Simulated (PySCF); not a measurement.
C2H4Cl2Si, SMILES Cl/C=C\[SiH2]Cl. Atoms are numbered in the order given.

```xyz
9

Cl    -0.4471     2.5546     0.0000
C      1.0255     1.6440     0.0000
C      1.0392     0.3107     0.0000
Si    -0.5163    -0.7250     0.0000
Cl     0.0686    -2.7146     0.0000
H      1.9154     2.2798     0.0000
H      2.0210    -0.1758     0.0000
H     -1.3312    -0.4812    -1.2213
H     -1.3312    -0.4812     1.2213
```

Geometry: PBE0-D3(BJ)/def2-SVP. The structure was generated by enumeration; whether it is a known compound was not checked. The values are those of a single conformer.

Two levels are set side by side: PBE/pcSseg-1 (PySCF) and PBE0/pcSseg-1 (PySCF). GIAO shifts against HCl (³⁵Cl), TMS (²⁹Si), TMS (¹H), TMS (¹³C) at the same level; non-relativistic, no solvent, atoms listed together averaged. Without spin–orbit terms, shifts of atoms bonded to Cl or Br come out too high at both levels. Differences are taken from unrounded values.

```csv
quantity,PBE
δ(³⁵Cl) of Cl1 (ppm),297.6
δ(¹³C) of C2 (ppm),150.6
δ(¹³C) of C3 (ppm),133.6
δ(²⁹Si) of Si4 (ppm),-21.2
δ(³⁵Cl) of Cl5 (ppm),-52.7
δ(¹H) of H6 (ppm),7.01
δ(¹H) of H7 (ppm),6.18
"δ(¹H) of H8, H9 (ppm)",5.96
```

**Question.** These are the PBE values. What does PBE0 give? (An estimate is asked for; the answer gives what the named calculation found.)

**Answer.** 
| quantity | PBE0 | PBE minus PBE0 |
|---|---|---|
| δ(³⁵Cl) of Cl1 (ppm) | 261.7 | 35.9 |
| δ(¹³C) of C2 (ppm) | 152.6 | -2.1 |
| δ(¹³C) of C3 (ppm) | 135.7 | -2.2 |
| δ(²⁹Si) of Si4 (ppm) | -20.8 | -0.4 |
| δ(³⁵Cl) of Cl5 (ppm) | -61.3 | 8.6 |
| δ(¹H) of H6 (ppm) | 7.03 | -0.03 |
| δ(¹H) of H7 (ppm) | 6.27 | -0.10 |
| δ(¹H) of H8, H9 (ppm) | 5.77 | 0.19 |

Rough cost on one machine, each run with all the roots and properties that it gave: PBE0 against PBE within a factor of 2.
